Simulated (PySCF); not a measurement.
1,1-dichloro-1-fluoropropane (C₃H₅Cl₂F), SMILES ClC(Cl)(CC)F. Atoms are numbered in the order given.

```xyz
11

C     -2.4317     0.1517     0.1413
C     -1.1151     0.9067    -0.0108
C      0.0809    -0.0086    -0.2181
F     -0.1143    -0.7904    -1.3018
Cl     1.5542     0.9481    -0.4923
Cl     0.3384    -1.0764     1.1822
H     -2.4198    -0.4898     1.0346
H     -2.6214    -0.4826    -0.7371
H     -3.2642     0.8640     0.2382
H     -0.9026     1.5340     0.8674
H     -1.1421     1.5705    -0.8897
```
Charge 0, spin multiplicity 1.

Geometry: ωB97X-D3(BJ)/def2-SVP. One conformer was computed; it need not be the lowest.

These are PBE/def2-TZVP (PySCF) values and carry that method's errors.

ESP charges are fitted to the potential on shells at 1.4 to 2.0 van der Waals radii. Atomic charges (e):

```tsv
atom	ESP fit	meta-Löwdin	Löwdin	Mulliken	IAO
C1	-0.30	-0.35	-0.32	-0.38	-0.43
C2	0.11	-0.21	-0.32	-0.20	-0.28
C3	-0.15	0.31	-0.96	0.24	0.29
F4	-0.03	___	0.20	-0.12	-0.26
Cl5	-0.04	___	0.36	-0.08	-0.05
Cl6	-0.01	___	0.36	-0.09	-0.06
H7	0.09	0.13	0.12	0.13	0.15
H8	0.11	0.12	0.13	0.13	0.15
H9	0.09	0.13	0.13	0.13	0.16
H10	0.06	___	0.15	0.12	0.16
H11	0.07	___	0.15	0.12	0.16
```

Question: Some entries are withheld; supply them. (The exact figures need the calculation; the answer reports its results.)

Answer: 
- F4, meta-Löwdin: -0.24
- Cl5, meta-Löwdin: -0.07
- Cl6, meta-Löwdin: -0.07
- H10, meta-Löwdin: 0.13
- H11, meta-Löwdin: 0.13

Computed Mayer and Wiberg (Löwdin basis) orders of the bonds:
```csv
bond,Mayer,Wiberg
C1–C2,1.00,1.29
C2–C3,1.00,1.23
C3–F4,1.13,1.76
C3–Cl5,1.14,1.64
C3–Cl6,1.12,1.63
C1–H7,0.96,0.90
C1–H8,0.96,0.90
C1–H9,0.96,0.90
C2–H10,0.94,0.83
C2–H11,0.93,0.82
```
